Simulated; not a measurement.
Program: an electronic-structure code.

Input file:

```yaml
crystal:
  periodic: [false, false, false]
  atoms:
    - { symbol: Ta, position_ang: [0.223083, -0.053947, 0.181114] }
    - { symbol: "N", position_ang: [2.117996, 0.565777, 0.235618] }
    - { symbol: H, position_ang: [2.608456, 0.843856, 1.093326] }
    - { symbol: H, position_ang: [2.764319, 0.54576, -0.561489] }
    - { symbol: Cl, position_ang: [0.242437, 0.289055, 2.498176] }
    - { symbol: Cl, position_ang: [0.782735, -0.854651, -1.990749] }
    - { symbol: Cl, position_ang: [-0.896162, 1.850744, -0.479444] }
    - { symbol: Cl, position_ang: [-1.730944, -1.480067, 0.31436] }
    - { symbol: O, position_ang: [1.08826, -2.173458, 0.752084] }
    - { symbol: H, position_ang: [0.264999, -2.707848, 0.848118] }
    - { symbol: H, position_ang: [1.518822, -2.52442, -0.056413] }
basis:
  gaussian: { orbitals: def2-SVP }
hamiltonian:
  xc: pbe
neb:
  order_check: false
  images: 5
  f_tol: 0.05
  max_iterations: 8
  final_atoms:
    - { symbol: Ta, position: [-0.09084142, -0.57326137, 0.11463387] }
    - { symbol: "N", position: [2.21744686, -0.033007, 0.10972169] }
    - { symbol: H, position: [2.50399966, 0.30115688, 1.04198031] }
    - { symbol: H, position: [2.41643002, 0.72080096, -0.56344046] }
    - { symbol: Cl, position: [0.13599944, 0.03666983, 2.42629365] }
    - { symbol: Cl, position: [0.43435722, -1.09631704, -2.12132344] }
    - { symbol: Cl, position: [-0.25275344, 1.75459854, -0.35713494] }
    - { symbol: Cl, position: [-2.36557872, -0.99200759, 0.05600942] }
    - { symbol: O, position: [0.5051996, -2.30017923, 0.69165504] }
    - { symbol: H, position: [0.67142375, -2.67774435, 1.57359174] }
    - { symbol: H, position: [2.80831803, -0.83990862, -0.13728588] }
  initial_path: idpp
```

Run as:

```bash
$ dft run input.yaml --threads 4 --pin off --max-ram 5120MiB --backend cpu --events-out ev --progress --plain --runs-dir out
```

Problem. What happens when this is run?

Solution. The program refused the input.

```
Error: 11 input errors — fix all and re-run
  1. invalid value for `neb.final_atoms`: atom 0 takes position alone, and under basis.gaussian position_ang alone
  2. invalid value for `neb.final_atoms`: atom 1 takes position alone, and under basis.gaussian position_ang alone
  3. invalid value for `neb.final_atoms`: atom 2 takes position alone, and under basis.gaussian position_ang alone
  4. invalid value for `neb.final_atoms`: atom 3 takes position alone, and under basis.gaussian position_ang alone
  5. invalid value for `neb.final_atoms`: atom 4 takes position alone, and under basis.gaussian position_ang alone
  6. invalid value for `neb.final_atoms`: atom 5 takes position alone, and under basis.gaussian position_ang alone
  7. invalid value for `neb.final_atoms`: atom 6 takes position alone, and under basis.gaussian position_ang alone
  8. invalid value for `neb.final_atoms`: atom 7 takes position alone, and under basis.gaussian position_ang alone
  9. invalid value for `neb.final_atoms`: atom 8 takes position alone, and under basis.gaussian position_ang alone
 10. invalid value for `neb.final_atoms`: atom 9 takes position alone, and under basis.gaussian position_ang alone
 11. invalid value for `neb.final_atoms`: atom 10 takes position alone, and under basis.gaussian position_ang alone
```

Run time: the PBE/def2-SVP path search behind this (11 atoms in its input) lasted 0.02 s of wall time on 4 threads of Arm Neoverse V2. The host was shared, so the time is rough. The program was a development build.
